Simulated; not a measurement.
Calculated with an electronic-structure code (gas phase, PBE0-D4/def2-TZVP geometries, no zero-point term in ΔE). CBS: MP2 limit from def2 TZ/QZ plus the TZ coupled-cluster correction, frozen cores. Functionals use def2-TZVPP. One conformer a species, not always the lowest.

`CC[Si]O[SiH3]` + `CO[Si](O)(O)O` → `CC[Si]O` + `CO[Si](O)(O)O[SiH3]`  (redistribution)

```csv
level,ΔE (kJ/mol)
r2SCAN-D4,-20.0
HF/def2-TZVPP,-20.2
HF/def2-QZVPP,-20.2
HF/CBS(def2),-20.2
```

Q: What does CCSD(T)/CBS give? (Estimate.)

A: Computed: -18.0 kJ/mol. The listed levels differ from it by -2.0, -2.2, -2.2, -2.2 kJ/mol.

Largest T1 diagnostic among the species: 0.013.

CCSD(T)/CBS has its own doubt, a few kJ/mol and more with outer-core shells, so smaller differences from it don't rank the levels.

Wall-clock times of runs on species here: PBE0-D4/def2-TZVP vibrational analysis (3 runs), 71 s to 3.2 min each. They ran on 4 threads of Arm Neoverse V2 (where recorded). Some shared hosts; development build.
